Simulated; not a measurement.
Values are calculated unless marked as measured or tabulated.
Kinetic energies: the exact non-interacting value of the Kohn-Sham orbitals and orbital-free approximations, as 100 (|E| - |E exact|)/|E exact|, negative where the magnitude is too small. Species: Ra [Rn] 7s2; Cu [Ar] 3d10 4s1; N3+ [He] 2s2; Rg [Rn] 5f14 6d10 7s1; Pd [Kr] 4d10. Level of theory: non-relativistic Kohn-Sham, r2SCAN, spin-polarised, spherical densities, point nucleus; meta-GGA in the generalised Kohn-Sham scheme (a radial shooting solver on a logarithmic mesh with Libxc functionals). Every spin shell is full or empty, so the densities are truly spherical. Functionals are evaluated on that one density, not self-consistently.

| functional | Ra | Cu | N3+ | Rg | Pd |
|---|---|---|---|---|---|
| exact (hartree) | 23093.9 | 1639.32 | 51.0735 | 40075.5 | 4938.13 |
| Thomas-Fermi | -4.46 | -6.43 | -10.50 | -4.14 | -5.41 |
| von Weizsacker | -65.71 | -50.03 | -9.95 | -68.30 | -57.27 |
| TF + vW | +29.84 | +43.53 | +79.56 | +27.56 | +37.31 |
| TF + vW/9 | -0.65 | -0.88 | -0.49 | -0.62 | -0.67 |
| TF + vW/5 | +2.40 | +3.56 | +7.52 | +2.20 | +3.13 |
| LC94 | +0.05 | -0.12 | -0.48 | +0.05 | +0.08 |
| APBEK | +0.07 | -0.03 | -0.45 | +0.06 | +0.14 |
| revAPBEK | +0.20 | +0.22 | +0.33 | +0.17 | +0.33 |
| Perdew 92 | -0.64 | -0.87 | -0.47 | -0.61 | -0.66 |
| Thakkar | -0.78 | -0.55 | -0.28 | -0.85 | -0.53 |
| Pearson | -0.79 | -1.32 | -4.62 | -0.74 | -0.93 |
| LKT | +15.38 | +23.69 | +51.37 | +14.09 | +19.84 |
| PG1 | +11.98 | +18.77 | +44.14 | +10.95 | +15.61 |
| DePristo-Kress | -0.18 | -0.20 | -1.83 | -0.19 | -0.07 |
| Ernzerhof | -0.45 | -0.49 | +1.50 | -0.44 | -0.37 |

Cost: 5 timed runs behind this took 0.22 to 0.79 s of wall time each (median 0.5 s), on one thread (processor not recorded).
